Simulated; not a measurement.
As2+, 31 electrons, occupied as [Ar] 3d10 4s2 4p1.

Method: Dirac Kohn-Sham, BLYP, spin-unpolarised, spherical densities, point nucleus; open shells fill j = l - 1/2 first; computed with a radial shooting solver on a logarithmic mesh with Libxc functionals.

Energy parts (eV):
| part | energy |
|---|---|
| total | -61507.644 |
| kinetic | 62900.436 |
| electron-nucleus | -147812.320 |
| Hartree | 25678.031 |
| exchange-correlation | -2273.791 |

Orbitals (lengths in bohr, moments of r in powers of bohr; r(max) is where P^2 peaks):
orbital	occ.	eigenvalue (eV)	r(max)	small-component weight
1s1/2	2	-11740.34	0.02973	1.43e-02
2s1/2	2	-1507.704	0.1702	2.78e-03
2p1/2	2	-1349.602	0.1342	2.78e-03
2p3/2	4	-1313.005	0.1372	2.72e-03
3s1/2	2	-211.1491	0.5216	6.49e-04
3p1/2	2	-158.0476	0.5151	5.98e-04
3p3/2	4	-153.0113	0.5236	5.82e-04
3d3/2	4	-62.1403	0.4744	4.57e-04
3d5/2	6	-61.4080	0.4772	4.52e-04
4s1/2	2	-33.3794	1.561	9.41e-05
4p1/2	1	-22.8765	1.800	6.85e-05
4p3/2	0	-22.4733	1.829	6.69e-05
4d3/2	0	-10.0220	2.915	2.87e-05
4d5/2	0	-9.9949	2.926	2.87e-05
5s1/2	0	-10.8222	4.038	2.44e-05

The highest occupied level is 4p1/2 at -22.876 eV. Summed over all electrons, <r^2> = 22.25 bohr^2, which gives a Langevin (diamagnetic) susceptibility term of -17.6 x 10^-6 cm^3/mol. The density falls to 0.001 e/bohr^3 at r = 3.56 bohr. For comparison, the ionisation energy in NIST's Atomic Spectra Database is 28.35 eV (measured). In exact Kohn-Sham theory the highest level is minus the ionisation energy, but local and semilocal functionals leave it too shallow, through self-interaction and a potential that decays too fast; potentials with the right tail come closer.

Beside tabulated values, note that spin-unpolarised runs miss the spin-polarisation part of the exchange energy of open shells.

Cost: the run behind this took 0.12 s of wall time on one thread (processor not recorded).
